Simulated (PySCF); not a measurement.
The numbers are results of PySCF with TPSSh-D3(BJ)/def2-TZVP // PBE0-D3(BJ)/def2-SVP, not measurements. Isolated molecules, 0 K electronic values unless said otherwise. One relaxed conformer stands for a flexible species; it need not be the lowest. Delta-SCF ions had no search for a lower state. Excitations are Tamm–Dancoff values on a coarser integration grid. The basis has no diffuse functions, so Rydberg states are missing or too high.

Reference species (SMILES): `C=C[C@]12CC[C@H](CC1)C2` (C–C–C–C torsion 119°) (neutral, multiplicity 1).

```
Property                                  Value
--------------------------------------  -------
T1 excitation (TDA)                     4.39 eV
S1 excitation (TDA)                     6.90 eV
S1 oscillator strength                    0.008
vertical ionisation energy (Delta-SCF)  8.81 eV
```

Changed species: `C=C[C@H]1[C@H]2CC[C@@H]1CC2` (C–C–C–C torsion 126°).

Task: Predict the effect on the T1 excitation (TDA), S1 excitation (TDA), S1 oscillator strength and vertical ionisation energy (Delta-SCF).

Result: the T1 excitation (TDA) drops by 0.08 eV, to 4.31 eV; the S1 excitation (TDA) stays essentially unchanged; the S1 oscillator strength hardly moves; the vertical ionisation energy (Delta-SCF) drops by 0.07 eV, to 8.74 eV.
